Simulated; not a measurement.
`C[B-](Cl)(Cl)[OH+][SiH3]` → `C[B-]([OH2+])(Cl)Cl` + `[SiH2]` at 600 K and 1 bar (silylene formation by 1,1-elimination).

Calculated with an electronic-structure code (gas phase, PBE0-D4/def2-TZVP geometries, no zero-point term in ΔE). CBS: MP2 limit from def2 TZ/QZ plus the TZ coupled-cluster correction, frozen cores. This one scheme is used for every species. Each species was taken in one conformer, which may not be the lowest.

```
                   species  CCSD(T)/CBS energy (Eh)  H − E (kJ/mol)  S (J/(mol·K))
`C[B-](Cl)(Cl)[OH+][SiH3]`              -1351.00616           304.6          515.7
     `C[B-]([OH2+])(Cl)Cl`              -1060.69550           245.1          441.4
                  `[SiH2]`               -290.19011            52.1          233.9
```

H − E and S are ideal-gas, rigid-rotor, harmonic terms from PBE0-D4/def2-TZVP, for one conformer and one mirror image of each species. 1 Eh = 2625.50 kJ/mol, R = 8.31446 J/(mol·K).

Q: By hand: ΔE, ΔH, ΔS and ΔG.

A: ΔE = (-1060.69550) + (-290.19011) − (-1351.00616) = 0.12055 Eh = 316.5 kJ/mol. Δ(H − E) = 245.1 + 52.1 − 304.6 = -7.4, so ΔH = 309.1 kJ/mol. ΔS = 441.4 + 233.9 − 515.7 = 159.6 J/(mol·K). ΔG = 309.1 − 600 × (159.6)/1000 = 213.3 kJ/mol.

Q: By hand: the equilibrium constant, and the temperature at which ΔG would vanish if ΔH and ΔS stayed fixed.

A: log₁₀ K = −ΔG/(RT ln 10) = -18.6. ΔG = 0 at ΔH/ΔS = 1937 K.

The number of gas molecules changes by +1, which sets the sign of ΔS. A doubt of 5 kJ/mol in ΔE shifts log₁₀ K by 0.4 here. Other conformers and mirror images would add mixing entropy, several J/(mol·K) or more a flexible species. Modes under 60 cm⁻¹, often nearly free rotors, make the harmonic entropy too high. These are equilibria of isolated gas molecules and say nothing of rates. Largest T1 diagnostic: 0.014 (customary marks: 0.02 for closed shells, 0.045 for open ones).

Wall-clock times of runs on species here (3 to 13 atoms): PBE0-D4/def2-TZVP relaxation (3 runs), 1.3 to 85 s each on 2 to 4 threads, plus one NVIDIA H100 GPU for one of the runs; PBE0-D4/def2-TZVP vibrational analysis (3 runs), 0.9 s to 6 min each on 2 to 4 threads, plus one NVIDIA H100 GPU for one of the runs. They ran on AMD EPYC 7R13 or Arm Neoverse V1 (where recorded). Some hosts and some GPUs were shared, so the times are rough. The program was a development build.
